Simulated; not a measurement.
Born–Oppenheimer molecular dynamics of C₂H₂SSi (6 atoms, charge 0, multiplicity 1). It goes on from the last frame of an earlier run, with new velocities.

Computed with RKS PBE-D4/def2-SVP.

```json
{
  "ensemble": "NVT, Nosé–Hoover chain",
  "time step": "0.5 fs",
  "steps asked": "150",
  "set temperature": "200 K",
  "thermostat": "time constant 50 fs, chain length 1",
  "temperature schedule": "37 steps to 200 K, then 113 steps to 10 K",
  "seed": "849024"
}
```

First frame:

```xyz
6
Properties=species:S:1:pos:R:3
C 0.039 0.120 -0.655
C 0.542 -1.073 -0.432
S 0.110 -0.589 1.288
Si -1.281 1.252 0.093
H 1.157 -1.959 -0.794
H -0.204 2.322 0.225
```

Q: What does the run give?

A: The run went to its last step.

```json
{
 "steps done": "150",
 "time covered": "75 fs",
 "mean temperature over the second half": "222 K",
 "spread of the potential energy over the second half": "4.4 meV per atom",
 "mean potential energy of the second half above the start": "-6.3 meV per atom"
}
```

The conserved energy stayed within 0.11 meV per atom of its start (net change -0.093 meV per atom), so the integration is sound. The schedule's set-point averaged 73 K over the second half and the system 222 K, so it lags behind the ramp. A run of 0.075 ps of so small a system gives no equilibrium averages.

Q: What happens to the structure?

A: The same pairs are bonded in the first frame and the last. Pairs count as bonded within 1.25 times the sum of covalent radii (0.12 Å more for H–H). Another seed would give other details.

Q: How do temperature and energy run in time?

A: 
```
time (fs)  T (K)  potential energy less start (eV)  conserved less start (meV/atom)
      0.0    200                             0.000                             0.00
      2.5    221                            -0.012                            -0.11
      5.0    102                             0.051                             0.03
      7.5    117                             0.042                            -0.08
     10.0     95                             0.055                             0.01
     12.5    182                             0.010                            -0.09
     15.0    164                             0.020                             0.02
     17.5    261                            -0.030                            -0.10
     20.0    228                            -0.011                             0.00
     22.5    261                            -0.028                            -0.08
     25.0    192                             0.008                             0.01
     27.5    201                             0.003                            -0.09
     30.0    126                             0.043                             0.01
     32.5    165                             0.023                            -0.06
     35.0    160                             0.026                            -0.01
     37.5    218                            -0.004                            -0.07
     40.0    228                            -0.009                            -0.01
     42.5    303                            -0.049                            -0.05
     45.0    316                            -0.058                            -0.04
     47.5    309                            -0.058                            -0.06
     50.0    272                            -0.043                            -0.03
     52.5    250                            -0.037                            -0.05
     55.0    197                            -0.016                            -0.05
     57.5    154                             0.001                            -0.03
     60.0    164                            -0.009                            -0.05
     62.5    165                            -0.015                            -0.04
     65.0    181                            -0.032                            -0.07
     67.5    188                            -0.044                            -0.04
     70.0    219                            -0.074                            -0.08
     72.5    184                            -0.072                            -0.05
     75.0    170                            -0.085                            -0.09
```

Time of the run: 4.5 min on 1 thread of Arm Neoverse V2 (shared host), peak memory 0.12 GiB.
